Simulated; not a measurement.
Reactions of CH$_{8}$OSSi$_{2}$, SMILES `[SiH3]OC[SiH2]S`.

Gas-phase electronic energies from the program, PBE0-D4/def2-TZVP geometries. CCSD(T)/CBS is the MP2 limit (def2-TZVPP, def2-QZVPP) plus CCSD(T) − MP2 in def2-TZVPP, frozen cores. This one scheme is used for every species. Functionals use def2-TZVPP. For Br outer-core shells are correlated without core-valence functions, which leaves a few kJ/mol of doubt a bond. Scalar relativity is left out up to krypton. Each species was taken in one conformer, which may not be the lowest.

```
                                                                          reaction  MP2/CBS(def2) (kcal/mol)  ωB97M-V (kcal/mol)  CCSD(T)/CBS(def2) (kcal/mol)
                                            `[SiH3]OC[SiH2]S` → `C[SiH](S)O[SiH3]`                     -58.8               -55.8                         -56.7
                       `[SiH3]OC[SiH2]S` + `[AlH3]` → `[AlH2][SiH2]S` + `CO[SiH3]`                      -2.1                -1.8                          -3.7
                             `[SiH3]OC[SiH2]S` + `C=N` → `C=NCO[SiH3]` + `[SiH3]S`                       4.5                 4.2                           4.3
           `[SiH3]OC[SiH2]S` + `CO[SiH](O)Br` → `CO[SiH](Br)O[SiH3]` + `OC[SiH2]S`                      -3.8                -3.5                          -4.0
                                             `[SiH3]OC[SiH2]S` → `[SiH3]OCS[SiH3]`                       8.3                 8.8                           8.5
                             `[SiH3]OC[SiH2]S` + `O=CO` → `O=COC[SiH2]S` + silanol                      -1.4                -0.4                          -1.3
`[SiH3]OC[SiH2]S` + `[OH][Al]([OH])[OH]` → `[OH][Al]([OH])[O][SiH3]` + `OC[SiH2]S`                      -4.3                -4.6                          -4.7
                         `[SiH3]OC[SiH2]S` + `COC=O` → `O=COC[SiH2]S` + `CO[SiH3]`                       2.3                 2.4                           2.1
                                             `[SiH3]OC[SiH2]S` → `O[SiH2]SC[SiH3]`                     -15.6               -12.7                         -13.8
               `[SiH3]OC[SiH2]S` + `CO[SiH2]Cl` → `CO[SiH2]S` + `[SiH3]OC[SiH2]Cl`                       2.9                 2.8                           2.7
```

Largest T1 diagnostic: 0.016, for `O=CO`.

Wall-clock times of runs on species here (4 to 13 atoms): PBE0-D4/def2-TZVPP single point (22 runs), 0.35 to 7 s each on 2 to 4 threads, plus one NVIDIA H100 GPU for 2 of the runs; wB97M-V/def2-TZVPP single point (22 runs), 1.4 to 23 s each on 2 to 4 threads, plus one NVIDIA H100 GPU for 2 of the runs; CCSD(T)/def2-TZVPP single point (22 runs), 0.85 s to 7.1 min each on 2 to 4 threads, plus one NVIDIA H100 GPU for 5 of the runs; PBE0-D4/def2-TZVP vibrational analysis (14 runs), 6 s to 4.9 min each on 2 to 4 threads, plus one NVIDIA H100 GPU for one of the runs. They ran on various AMD EPYC, Arm Neoverse and Intel Xeon processors (where recorded). Some hosts and some GPUs were shared, so the times are rough. The program was a development build.
